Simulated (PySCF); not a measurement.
Partial charges of `[H]/N=C\C(=C)C#C[SiH2]C`

Species: C₆H₉NSi.
SMILES with atom numbers: `[H]/[N:8]=[CH:7]\[C:2](=[CH2:1])[C:3]#[C:4][SiH2:5][CH3:6]` (hydrogens: H9, H10 on C1; H11, H12 on Si5; H13, H14, H15 on C6; H16 on C7; H17 on N8)

Structure used (GFN2-xTB), in Å, numbered top down from 1:
```xyz
17
C6H9NSi angstrom
C     -2.8023   -1.7089    0.2162
C     -2.0316   -0.6166    0.2806
C     -0.6212   -0.6760    0.1592
C      0.5841   -0.6294    0.0673
Si     2.4281   -0.5846   -0.0771
C      2.9725    1.2262    0.0871
C     -2.6134    0.7231    0.4835
N     -2.0117    1.8243    0.5623
H     -3.8732   -1.6402    0.3105
H     -2.3840   -2.6904    0.0698
H      2.9865   -1.4020    1.0071
H      2.7913   -1.1261   -1.3927
H      4.0522    1.3182    0.0088
H      2.5327    1.8446   -0.6908
H      2.6757    1.6447    1.0451
H     -3.6964    0.7481    0.5740
H     -0.9963    1.7570    0.4725
```

Density: PBE0/pcSseg-1 (PySCF); schemes: Mulliken, IAO, Hirshfeld and ESP-fitted. Isolated species at its GFN2-xTB geometry (one conformer only).

Problem. What partial charge does each atom carry?

Solution. In e; atoms taken as equivalent share a row and are averaged (×n: the atom named and its like, n in all):

```json
{"atom": "C1", "environment": "terminal =CH2 carbon", "Mulliken": "+0.004", "IAO": "-0.266", "Hirshfeld": "-0.059", "ESP-fitted": "-0.409"}
{"atom": "C2", "environment": "fully substituted alkene carbon", "Mulliken": "-0.587", "IAO": "-0.045", "Hirshfeld": "+0.004", "ESP-fitted": "-0.120"}
{"atom": "C3", "environment": "alkyne carbon", "Mulliken": "+0.338", "IAO": "-0.021", "Hirshfeld": "-0.034", "ESP-fitted": "+0.194"}
{"atom": "C4", "environment": "alkyne carbon", "Mulliken": "-0.382", "IAO": "-0.340", "Hirshfeld": "-0.151", "ESP-fitted": "-0.501"}
{"atom": "Si5", "environment": "SiH2 silicon", "Mulliken": "+0.659", "IAO": "+0.792", "Hirshfeld": "+0.369", "ESP-fitted": "+0.745"}
{"atom": "C6", "environment": "Si-methyl carbon", "Mulliken": "-0.631", "IAO": "-0.716", "Hirshfeld": "-0.207", "ESP-fitted": "-0.645"}
{"atom": "C7", "environment": "imine carbon", "Mulliken": "+0.135", "IAO": "+0.039", "Hirshfeld": "+0.043", "ESP-fitted": "+0.454"}
{"atom": "N8", "environment": "imine nitrogen", "Mulliken": "-0.327", "IAO": "-0.416", "Hirshfeld": "-0.226", "ESP-fitted": "-0.791"}
{"atom": "H9", "environment": "vinylic hydrogen", "Mulliken": "+0.123", "IAO": "+0.161", "Hirshfeld": "+0.059", "ESP-fitted": "+0.190"}
{"atom": "H10", "environment": "vinylic hydrogen", "Mulliken": "+0.125", "IAO": "+0.171", "Hirshfeld": "+0.060", "ESP-fitted": "+0.217"}
{"atom": "H11/H12", "environment": "Si–H hydrogen", "Mulliken": "-0.083", "IAO": "-0.117", "Hirshfeld": "-0.072", "ESP-fitted": "-0.138"}
{"atom": "H13/H14/H15", "environment": "methyl hydrogen", "Mulliken": "+0.145", "IAO": "+0.161", "Hirshfeld": "+0.046", "ESP-fitted": "+0.162"}
{"atom": "H16", "environment": "hydrogen on a C=N carbon", "Mulliken": "+0.100", "IAO": "+0.145", "Hirshfeld": "+0.050", "ESP-fitted": "+0.040"}
{"atom": "H17", "environment": "N–H hydrogen", "Mulliken": "+0.174", "IAO": "+0.248", "Hirshfeld": "+0.098", "ESP-fitted": "+0.418"}
```

Mean size of the charges over all atoms: ESP-fitted 0.323 e, Mulliken 0.246 e, IAO 0.240 e, Hirshfeld 0.097 e. Each set sums to the total charge, 0, to within 0.001 e. The Hirshfeld scheme divides the density at each point in proportion to the densities of the neutral, spherically averaged free atoms. The Mulliken scheme gives each basis function's population to the atom it is centred on and halves the overlap population of two atoms between them.

Lowest charge. The schemes don't all agree: Mulliken C6 (-0.631); IAO C6 (-0.716); Hirshfeld N8 (-0.226); ESP-fitted N8 (-0.791).

Highest charge. All schemes agree: Mulliken Si5 (+0.659); IAO Si5 (+0.792); Hirshfeld Si5 (+0.369); ESP-fitted Si5 (+0.745).

Problem. Sum the charges by element, for elements with more than one atom.

Solution. 
```tsv
element	atoms	Mulliken	IAO	Hirshfeld	ESP-fitted
C	6	-1.123	-1.348	-0.406	-1.028
H	9	+0.791	+0.973	+0.263	+1.074
```

Problem. How many electrons does the ESP-fitted scheme count on N8?

Solution. Z − q = 7 − (-0.791) = 7.791.

Problem. How closely do the schemes follow one another over all atoms?

Solution. Correlation coefficient and root-mean-square difference: IAO with Hirshfeld 0.97, 0.196 e; Hirshfeld with ESP-fitted 0.91, 0.279 e; IAO with ESP-fitted 0.91, 0.165 e; Mulliken with IAO 0.84, 0.180 e; Mulliken with ESP-fitted 0.83, 0.221 e; Mulliken with Hirshfeld 0.80, 0.226 e.

Run time: the PBE0/pcSseg-1 NMR shielding run behind this (17 atoms in its input) took 90 s of wall time on one thread of Intel Xeon at 2.5 GHz, with a peak memory of 0.83 GiB. The host was shared, so the time is rough.
